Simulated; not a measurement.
Isolated molecules relaxed with PBE0-D4/def2-TZVP; ΔE leaves out vibrations. CCSD(T)/CBS adds triple-zeta CCSD(T) − MP2 to the extrapolated MP2 energy (def2 sets, frozen cores). This one scheme is used for every species. DFT in def2-TZVPP. B3LYP here is the variant with VWN-RPA as its local correlation; programs differ in this. Each species was taken in one conformer, which may not be the lowest.

Reaction (formal exchange of groups at the Al–N bond): `[NH2][Al]([F])[SiH3]` + `C=C` → `C=[CH][Al]([F])[SiH3]` + NH₃

```tsv
level	ΔE (kJ/mol)	difference from CCSD(T)/CBS
PBE-D4	80.9	-6.6
PBE0-D4	82.6	-4.9
B3LYP-D4	88.3	0.8
ωB97X-V	87.3	-0.2
B2PLYP	91.2	3.7
r2SCAN	89.1	1.6
PBE0	85.0	-2.5
B3LYP	92.3	4.8
HF/def2-TZVPP	95.9	8.4
SCS-MP2/def2-TZVPP	89.6	2.1
CCSD/def2-TZVPP	89.1	1.6
CCSD(T)/def2-TZVPP	86.9	-0.6
HF/def2-QZVPP	96.7	9.2
MP2/def2-QZVPP	88.3	0.8
SCS-MP2/def2-QZVPP	90.3	2.8
HF/CBS(def2)	96.8	9.3
CCSD(T)/CBS	87.5	0
```

Largest T1 diagnostic among the species: 0.013.

In def2-TZVPP, CCSD(T) changes the Hartree–Fock value by −9.0 kJ/mol (the triples alone add −2.2 kJ/mol) and MP2 changes it by −8.2 kJ/mol. The D4 term adds −4.0 kJ/mol with B3LYP and −2.4 kJ/mol with PBE0; it sums over pairs of atoms, weighted by their polarisabilities, and B3LYP, whose exchange is more repulsive, gets the larger term.

CCSD(T)/CBS has its own doubt, a few kJ/mol and more with outer-core shells, so smaller differences from it don't rank the levels.

Wall times of runs on species here (4 to 11 atoms): PBE0-D4/def2-TZVPP single point (4 runs), 0.46 to 3.3 s each; wB97X-V/def2-TZVPP single point (4 runs), 1.5 to 9.5 s each; PBE0-D4/def2-TZVP relaxation (4 runs), 2.4 to 32 s each; CCSD(T)/def2-TZVPP single point (4 runs), 1.6 to 92 s each. They ran on 2 to 4 threads of various AMD EPYC, Arm Neoverse and Intel Xeon processors. The hosts were shared with other jobs. The program was a development build.
